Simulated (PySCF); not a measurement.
## Calculated NMR parameters of 5-Methylindole

- Formula: C9H9N
- SMILES: Cc1ccc2[nH]ccc2c1
- InChI: InChI=1S/C9H9N/c1-7-2-3-9-8(6-7)4-5-10-9/h2-6,10H,1H3
- Point group of the computed structure: C1
- Degrees of unsaturation: 6
- Carbon signals: 9
- Proton signals: 7

Bonds (- single, = double, # triple, : aromatic): C1-C2, C2:C3, C3:C4, C4:C5, C5:N6, N6:C7, C7:C8, C8:C9, C9:C10, C10:C2, C9:C5. C1 carries H11, H12, H13; C3 carries H14; C4 carries H15; N6 carries H16; C7 carries H17; C8 carries H18; C10 carries H19.

- coordinates at the GFN2-xTB level
- shieldings: GIAO PBE0/pcSseg-1
- code: PySCF
- no relativistic terms, single conformer, one averaged value for each set of equivalent atoms, isolated molecule

Chemical shifts δ = σref − σ; TMS for ¹H, ¹³C; NH3 for ¹⁵N, all at this level.

| carbon | δC, type | δH (multiplicity) | HMBC from (2–3 bonds) | span of the C tensor (ppm) |
| --- | --- | --- | --- | --- |
| C1 | 24.5, CH3 | 2.62 (s) | H19, H14 | 50 |
| C2 | 133.9, C | – | H19, H15, H14, H11/H12/H13 | 225 |
| C3 | 128.2, CH | 7.36 (m) | H19, H15, H11/H12/H13 | 207 |
| C4 | 114.2, CH | 7.45 (m) | H14 | 188 |
| C5 | 137.5, C | – | H19, H15, H14, H17, H18 | 178 |
| C7 | 126.8, CH | 7.10 (m) | H18 | 163 |
| C8 | 107.4, CH | 6.73 (m) | H19, H17 | 155 |
| C9 | 133.2, C | – | H19, H15, H17, H18 | 185 |
| C10 | 125.5, CH | 7.82 (s) | H14, H18, H11/H12/H13 | 190 |

Other nuclei:
```tsv
atoms	nucleus	environment	δ (ppm)	σ (ppm)
H16	¹H	hydrogen on a pyrrole-type ring nitrogen	7.52	24.20
N6	¹⁵N	pyrrole-type ring nitrogen	148.6	119.2
```

Carbon types of the structure: 3 × C, 5 × CH, 1 × CH3, leaving 1 H on heteroatoms. δC 137.5, 133.2: ring-fusion aromatic carbon. δC 133.9: substituted aromatic carbon. δC 128.2, 125.5, 114.2, 107.4: aromatic CH. δC 126.8: aromatic CH next to a ring nitrogen. δC 24.5: methyl carbon on an aromatic ring; aliphatic region, no heteroatom directly attached.

OH and NH positions are those of a molecule without intermolecular hydrogen bonds; in solution they move with solvent, concentration and temperature, and exchange usually removes their couplings. Shifts are as computed. Against solution values, carbons near 30 ppm lie about +3 ppm off and those near 130 ppm about +5 ppm. Of 1211 compounds with measured shifts, 218 miss one by over three times the rms of a fit or turn the order of signals round; such compounds aren't used in these exercises. Experimental scales use liquid or dissolved standards, which lie at an offset from isolated NH3 (liquid NH3: subtract about 20 ppm). Multiplicities follow the n + 1 count of equivalent neighbours, as no J values were calculated; m marks all less simple cases, F and P coupling included.

The PBE0/pcSseg-1 NMR shielding run behind this (19 atoms in its input) took 43 s of wall time on one thread (processor not recorded).
